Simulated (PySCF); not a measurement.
Lowest triplet excitation (TDA) (eV) of eight silicon and germanium compounds: TDA-PBE beside TDA-B3LYP, computed with PySCF for isolated molecules in the bases named; differences from unrounded values. The eight are the first of their class met in an unordered collection, after screening for sound electronic states; none was chosen by its value. Each molecule has one DFT geometry for both levels.

```tsv
molecule	basis	TDA-B3LYP
C2H9ClOSi2, SMILES CCO[SiH2][SiH2]Cl	def2-SVPD	5.32
CH9FN2Si2, SMILES FC[SiH2]N[SiH2]N	def2-SVPD	5.75
C3H6OSi, SMILES C#C[Si@@H](C)O	def2-SVPD	4.86
CH5Ge2N, SMILES [CH]1=[N][GeH2][GeH2]1	def2-SVPD	3.10
FH7N2Si2, SMILES N[SiH2]N[SiH2]F	def2-SVPD	5.87
Se(Br)(SiH3) (BrH3SeSi), SMILES [SiH3][Se]Br	def2-SVPD	1.80
GeH4OSe, SMILES O[Se][GeH3]	def2-SVPD	2.77
C4H10OSi, SMILES C[C@H]1OC[Si@H]1C	def2-SVPD	5.72
```

Task: Estimate the TDA-PBE values and say how TDA-PBE differs from TDA-B3LYP over the set. (The exact figures need the calculation; the answer reports its results.)

Result: 
| molecule | TDA-PBE | difference |
|---|---|---|
| C2H9ClOSi2, SMILES CCO[SiH2][SiH2]Cl | 4.90 | -0.42 |
| CH9FN2Si2, SMILES FC[SiH2]N[SiH2]N | 5.18 | -0.57 |
| C3H6OSi, SMILES C#C[Si@@H](C)O | 4.84 | -0.02 |
| CH5Ge2N, SMILES [CH]1=[N][GeH2][GeH2]1 | 2.99 | -0.11 |
| FH7N2Si2, SMILES N[SiH2]N[SiH2]F | 5.37 | -0.49 |
| Se(Br)(SiH3) (BrH3SeSi), SMILES [SiH3][Se]Br | 1.72 | -0.08 |
| GeH4OSe, SMILES O[Se][GeH3] | 2.65 | -0.12 |
| C4H10OSi, SMILES C[C@H]1OC[Si@H]1C | 5.03 | -0.69 |
TDA-PBE lies below TDA-B3LYP in 8 and above it in 0 of the eight; the mean signed difference is -0.31 and the largest -0.69 eV.
